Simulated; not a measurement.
Two isomers of CH4BFO2: A = `OBOCF`, B = `OB(O)CF`.

Gas-phase electronic energies from the program, PBE0-D4/def2-TZVP geometries. CCSD(T)/CBS is the MP2 limit (def2-TZVPP, def2-QZVPP) plus CCSD(T) − MP2 in def2-TZVPP, frozen cores. Functionals use def2-TZVPP. One conformer a species, not always the lowest.

Question: Which is lower in electronic energy at CCSD(T)/CBS, and by how much? (Best estimate.)

Answer: The calculation gave: B, by 7.8 kcal/mol.

Question: Give E(B) − E(A) in kcal/mol with ωB97M-V, PBE-D4, BLYP-D4, LDA (SPW92), HF/def2-TZVPP, PBE0-D4, CCSD(T)/def2-TZVPP. (An estimate is asked.)

Answer: Computed: ωB97M-V -7.4, PBE-D4 -7.4, BLYP-D4 -6.8, LDA (SPW92) -6.8, HF/def2-TZVPP -5.0, PBE0-D4 -7.6, CCSD(T)/def2-TZVPP -6.9. None reverses the order clearly.

Question: Does the order hold for the free energy at 298.15 K (harmonic terms from PBE0-D4)? (An estimate is asked.)

Answer: The calculation gave: Yes: G(B) − G(A) = -8.0 kcal/mol, for one conformer each.

Largest T1 diagnostic: 0.013.

In def2-TZVPP, CCSD(T) changes the Hartree–Fock value by −2.0 kcal/mol (the triples alone add +0.1 kcal/mol) and MP2 changes it by −2.4 kcal/mol. At CCSD(T), def2-SVP lies +3.1 kcal/mol from the extrapolated value and def2-TZVPP +0.9 kcal/mol.

Wall times of runs on species here (9 atoms): BLYP-D4/def2-TZVPP single point (2 runs), 1.9 to 2.4 s each; CCSD(T)/def2-SVP single point (2 runs), 4.4 to 5.5 s each; MP2/def2-QZVPP single point (2 runs), 19 to 23 s each; CCSD(T)/def2-TZVPP single point (2 runs), 1.9 to 2.3 min each. They ran on 2 threads of Arm Neoverse V1 or Arm Neoverse V2. The hosts were shared, and the program was a development build.
